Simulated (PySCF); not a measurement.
## Spinor energies of At⁶⁷⁺ (astatine, charge +67)

Start: [Ar]. Calculated with PySCF 2.14 in an uncontracted even-tempered set (17 s from 8.2 bohr⁻², ratio 2.6; 14 p from 11 bohr⁻², ratio 2.6; 5 d from 11 bohr⁻², ratio 2.8; 3 f from 160 bohr⁻², ratio 2.8): generalised Hartree-Fock with the X2C-1e Hamiltonian and a Gaussian nucleus; spin-orbit coupling (SO) screened by Boettger's factors.

| spinor shell | electrons | ε, screened SO (eV) | weight of nominal j (screened SO) | rms radius, screened SO (bohr) |
| --- | --- | --- | --- | --- |
| 1s1/2 | 2 | -101733.8 | 1.000 | 0.0172 |
| 2s1/2 | 2 | -22928.0 | 1.000 | 0.0688 |
| 2p1/2 | 2 | -22273.5 | 1.000 | 0.0579 |
| 2p3/2 | 4 | -19626.8 | 1.000 | 0.0662 |
| 3s1/2 | 2 | -8999.2 | 1.000 | 0.167 |
| 3p1/2 | 2 | -8730.6 | 1.000 | 0.158 |

Q: Where does 3p3/2 lie, and what is the 3p spin-orbit splitting (screened SO)?

A: At -8036.3 eV, 694.38 eV above 3p1/2.

```csv
quantity,screened SO
E (hartree),-17754.03241
M_J,0
⟨J²⟩,0.000
⟨L²⟩,0.106
⟨S²⟩,0.106
```

Breit and QED terms are absent; they matter most for the inner s and p1/2 levels.

Densities and radii are taken from the X2C orbitals without a picture-change correction, which distorts them close to the nucleus.
